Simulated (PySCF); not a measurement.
# Relaxation of singlet Ag₃N

These are results of PySCF, PBE0, basis N def2-SVP, Ag def2-SVP with ECP28 (scalar-relativistic core potentials, no spin–orbit coupling, density fitting), not measurements. A (50,194) grid was used.

A start displaced from a saddle point along its imaginary mode, of Cs symmetry, held to at least that symmetry:

```xyz
4
charge 0 multiplicity 1, angstrom
N     0.0000    0.1200   -0.7687
Ag    0.0000    0.0014    1.3022
Ag    2.0266   -0.0086   -0.6008
Ag   -2.0266   -0.0086   -0.6008
```

Optimiser trace:
```
step  E − E(last) (kJ/mol)  largest gradient (Eh/bohr)
   0                 60.59                     0.00336
   1                 56.80                     0.00629
   2                 47.22                     0.00690
   3                 37.98                     0.01349
   4                 32.89                     0.01742
   5                 24.28                     0.01451
   6                  9.70                     0.00717
   7                  2.05                     0.00569
   8                  0.21                     0.00325
   9                  0.17                     0.00304
  10                  0.02                     0.00103
  11                  0.01                     0.00074
  12                  0.00                     0.00035
  13                  0.00                     0.00036
  14                  0.00                     0.00014
```

It ends at C3v with Ag–Ag 3.000 Å (×3), N–Ag 2.055 Å (×3); Ag–Ag–Ag 60.0° (×3), Ag–Ag–N 43.1° (×6), Ag–N–Ag 93.7° (×3) (after a last refinement on a finer grid). A frequency run shows a minimum. Other isomers or separated fragments may lie lower.

Final geometry:
Z-matrix (Å, degrees; charge 0 multiplicity 1):
```
N
Ag 1 2.0552
Ag 1 2.0552 2 93.74
Ag 1 2.0552 2 93.74 3 94.00
```

The relaxation took roughly 2.3 core-minutes on a shared host.
